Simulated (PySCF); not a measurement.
A species of formula C7H12FNSi has this rotational fingerprint, computed with PBE0/pcSseg-1 in PySCF (dipole) on a GFN2-xTB geometry, gas phase:

| Item | Value |
| --- | --- |
| Rotational constants | A = 1963, B = 455.4, C = 399.5 MHz |
| Dipole components | \|μa\| = 0.07 D, \|μb\| = 1.64 D, \|μc\| = 3.10 D |
| Inertial defect | -102.04 u·Å² |
| κ | -0.93 |

Task: Which candidate fits, each taken in the one conformer that was computed?
A. `[CH3:1][CH2:2][C@@H:3]1[CH2:4][CH2:5][C@:6]([F:7])([C:8]#[N:9])[SiH2:10]1` with C1–C2–C3–C4 -177°, C2–C3–C4–C5 -167°, C3–C4–C5–C6 51°, C4–C5–C6–F7 -154°, C5–C6–Si10–C3 9°
B. `[CH3:1][C@@H:2]([F:3])[C@@H:4]1[CH2:5][CH2:6][Si@H:7]1[CH2:8][C:9]#[N:10]` with C1–C2–C4–C5 -62°, C6–Si7–C8–C9 159°, C2–C4–C5–C6 -136°, C4–C5–C6–Si7 15°, C5–C6–Si7–C8 -125°, C2–C4–Si7–C6 131°
C. `[CH3:1][CH2:2]/[C:3](=[CH:4]\[SiH2:5][CH2:6][F:7])[CH2:8][C:9]#[N:10]` with C1–C2–C3–C4 97°, C3–C4–Si5–C6 -174°, C4–Si5–C6–F7 -178°, C2–C3–C8–C9 -69°
D. `[CH3:1][CH2:2][C@@H:3]1[CH2:4][C@H:5]([C:6]#[N:7])[C@@H:8]([F:9])[SiH2:10]1` with C1–C2–C3–C4 -64°, C2–C3–C4–C5 -164°, C3–C4–C5–C6 173°, C4–C5–C8–F9 -156°, C5–C8–Si10–C3 11°
E. `[CH3:1][C@@:2]1([F:3])[CH2:4][CH2:5][SiH2:6][C@H:7]([C:8]#[N:9])[CH2:10]1` with C1–C2–C4–C5 64°, C2–C4–C5–Si6 56°, C4–C5–Si6–C7 -44°, C5–Si6–C7–C8 166°

Result: C. It is CC/C(=C\[SiH2]CF)CC#N, a near-prolate asymmetric top, point group C1. The candidates at the same level (rigid rotor, commonest isotopes):

```json
{"SMILES": "C[C@@]1(F)CC[SiH2][C@H](C#N)C1", "A (MHz)": "1627", "B (MHz)": "879.3", "C (MHz)": "668.8", "μa (D)": "3.09", "μb (D)": "3.09", "μc (D)": "1.72", "Δ (u·Å²)": "-129.84", "point group": "C1", "rotor": "asymmetric top"}
{"SMILES": "CC[C@@H]1C[C@H](C#N)[C@@H](F)[SiH2]1", "A (MHz)": "1557", "B (MHz)": "786.7", "C (MHz)": "553.0", "μa (D)": "4.83", "μb (D)": "1.70", "μc (D)": "0.36", "Δ (u·Å²)": "-53.04", "point group": "C1", "rotor": "asymmetric top"}
{"SMILES": "CC/C(=C\\[SiH2]CF)CC#N", "A (MHz)": "1963", "B (MHz)": "455.4", "C (MHz)": "399.5", "μa (D)": "0.07", "μb (D)": "1.64", "μc (D)": "3.10", "Δ (u·Å²)": "-102.04", "point group": "C1", "rotor": "near-prolate asymmetric top"}
{"SMILES": "CC[C@@H]1CC[C@](F)(C#N)[SiH2]1", "A (MHz)": "1966", "B (MHz)": "698.6", "C (MHz)": "686.6", "μa (D)": "4.19", "μb (D)": "0.17", "μc (D)": "2.17", "Δ (u·Å²)": "-244.41", "point group": "C1", "rotor": "near-prolate asymmetric top"}
{"SMILES": "C[C@@H](F)[C@@H]1CC[Si@H]1CC#N", "A (MHz)": "1565", "B (MHz)": "744.0", "C (MHz)": "586.8", "μa (D)": "1.31", "μb (D)": "3.61", "μc (D)": "1.74", "Δ (u·Å²)": "-140.83", "point group": "C1", "rotor": "asymmetric top"}
```

`CC[C@@H]1C[C@H](C#N)[C@@H](F)[SiH2]1` has B 73 % too high; `CC[C@@H]1CC[C@](F)(C#N)[SiH2]1` has C 72 % too high; `C[C@@H](F)[C@@H]1CC[Si@H]1CC#N` has B 63 % too high; `C[C@@]1(F)CC[SiH2][C@H](C#N)C1` has B 93 % too high. No structure here is proved a minimum.

Timing: 5 timed runs behind this (PBE0/pcSseg-1 NMR shielding; inputs of 22 atoms) needed 56 s to 2.6 min of wall time each (median 1.7 min), on one thread of various Arm Neoverse and Intel Xeon processors (where recorded). Some hosts were shared, so the times are rough.
